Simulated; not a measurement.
Consider the redistribution: `[CH3][Al]([OH])[O][SiH3]` + `[CH3][Mg][NH2]` → `[CH3][Al]([NH2])[OH]` + `[CH3][Mg][O][SiH3]`.

Isolated molecules relaxed with PBE0-D4/def2-TZVP; ΔE leaves out vibrations. CCSD(T)/CBS is the MP2 limit (def2-TZVPP, def2-QZVPP) plus CCSD(T) − MP2 in def2-TZVPP, frozen cores. For Mg outer-core shells are correlated without core-valence functions, which leaves a few kJ/mol of doubt a bond. Each species was taken in one conformer, which may not be the lowest.

```csv
species,CCSD(T)/CBS(def2) energy (Eh)
`[CH3][Al]([OH])[O][SiH3]`,-723.88229
`[CH3][Mg][NH2]`,-295.67648
`[CH3][Al]([NH2])[OH]`,-413.67161
`[CH3][Mg][O][SiH3]`,-605.89973
```

Problem. Work out ΔE.

Solution. ΔE = (-413.67161) + (-605.89973) − (-723.88229) − (-295.67648) = -0.01257 Eh = -0.34 eV.

Largest T1 diagnostic among the species: 0.012.

Leaving LDA and LC-ωPBE aside and taking each functional with its dispersion term where it has one, the values, not all of them listed here, spread over 0.03 eV, from B97M-V to BHLYP-D4.

Wall-clock times of runs on species here (8 to 12 atoms): LC-wPBE/def2-TZVPP single point, 2.4 s on 4 threads; PBE0-D4/def2-TZVP vibrational analysis (4 runs), 64 s to 2.2 min each on 2 to 4 threads. The processor was Intel Xeon at 2.6 GHz (where recorded). Some hosts were shared, and the program was a development build.
